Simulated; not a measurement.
Task: Ionisation of neutral berkelium, [Rn] 5f9 7s2, to [Rn] 5f9 7s1 as the strength of local exchange is varied. Calculated with a radial shooting solver on a logarithmic mesh with Libxc functionals: scalar-relativistic Kohn-Sham, Slater X-alpha exchange (alpha = 2/3 is LDA exchange), no correlation, spin-polarised, spherical densities, point nucleus; open shells are filled with parallel spins first (spin-orbit coupling, left out, can overturn this in heavy ions).

| alpha | E(Bk) (hartree) | exchange (hartree) | IE (eV) | -e of the level emptied (eV) | <r> of it (bohr) |
|---|---|---|---|---|---|
| 0.607 | -32006.9098 | -449.4679 | 5.094 | 2.883 (7s) | 4.207 |
| 0.726 | -32095.9596 | -539.1781 | 5.588 | 3.388 (7s) | 4.075 |
| 0.743 | -32108.7026 | -552.0358 | 5.662 | 3.465 (7s) | 4.056 |
| 0.835 | -32177.7573 | -621.8000 | 6.076 | 3.899 (7s) | 3.956 |
| ? | -32051.7759 | -494.6357 | 5.338 | 3.129 (7s) | 4.140 |

Which alpha was used in the last row?

Result: alpha = 0.667. NIST Atomic Spectra Database: 6.198 eV (measured). The central value is not met in this range of alpha. Open shells are spherical and high-spin; term and fine-structure splittings are not resolved. Spin-orbit splitting is averaged out at the scalar-relativistic level.

Timing: 10 timed runs behind this needed 0.38 to 0.69 s of wall time each (median 0.41 s), on one thread (processor not recorded).
